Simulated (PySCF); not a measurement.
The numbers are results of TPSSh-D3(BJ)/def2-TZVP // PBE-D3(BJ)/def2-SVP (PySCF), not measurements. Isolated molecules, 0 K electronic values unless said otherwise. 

Reference species: [Zn(CH3)(F)] (neutral, multiplicity 1).

```json
{
 "charge on the central atom (meta-Löwdin)": "1.18 e",
 "LUMO": "-0.88 eV",
 "HOMO–LUMO gap": "7.21 eV",
 "HOMO": "-8.09 eV"
}
```

Changed species: [Zn(CH3)(Cl)] (Y = Cl; the reference has Y = F).

Give the shifts of the charge on the central atom (meta-Löwdin), LUMO, HOMO–LUMO gap and HOMO.

the charge on the central atom (meta-Löwdin) falls by 0.07 e, to 1.11 e; the LUMO stays essentially unchanged; the HOMO–LUMO gap decreases by 0.18 eV, to 7.03 eV; the HOMO rises by 0.20 eV, to -7.89 eV.
